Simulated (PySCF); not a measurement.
Compound: 2,3-difluoropyridine, C₅H₃F₂N.
InChI=1S/C5H3F2N/c6-4-2-1-3-8-5(4)7/h1-3H

The closed-shell ground state was solved at several levels (PySCF, density fitting, gas phase, non-relativistic). Geometry: PBE0-D3(BJ)/def2-SVP; no solvent, vibrations or thermal averaging.

| level | basis functions | HOMO (eV) | LUMO (eV) | gap (eV) | dipole (D) |
| --- | --- | --- | --- | --- | --- |
| CAM-B3LYP/def2-SVPD | 190 | -8.99 | -0.25 | 8.74 | 3.56 |
| KT2/pcJ-1 | 246 | -6.56 | -2.05 | 4.51 | 3.14 |
| B3LYP/6-31G* | 118 | -7.03 | -0.94 | 6.09 | 3.04 |
| PBE/pcJ-1 | 246 | -6.55 | -2.09 | 4.46 | 3.10 |
| BHandHLYP/pcJ-1 | 246 | -8.63 | -0.23 | 8.40 | 3.72 |

**Question.** What might B3LYP/def2-TZVP (266 basis functions) give for the same quantities?

**Answer.** HOMO -7.41 eV, LUMO -1.43 eV, gap 5.98 eV, dipole 3.30 D.

**Question.** Over all these levels, which gives the widest orbital gap and which the narrowest?

**Answer.** CAM-B3LYP/def2-SVPD (range-separated hybrid) has the widest, 8.74 eV, and PBE/pcJ-1 (GGA) the narrowest, 4.46 eV. Functional and basis both differ between the two, so the spread mixes both effects.

**Question.** How far do the dipole and the HOMO energy spread over the levels?

**Answer.** The dipole runs from 3.04 to 3.72 D (mean 3.31 D) and the HOMO from -8.99 to -6.55 eV.

Wall time of the runs with 11 atoms in the input: B3LYP/6-31G* indirect spin-spin coupling, 14 s; PBE/pcJ-1 indirect spin-spin coupling, 35 s; KT2/pcJ-1 indirect spin-spin coupling, 36 s; BHandHLYP/pcJ-1 indirect spin-spin coupling, 43 s; B3LYP/def2-TZVP indirect spin-spin coupling, 44 s; TDDFT CAM-B3LYP/def2-SVPD, 1.9 min. They ran on one thread (processor not recorded). Each time covers all that its run computed.
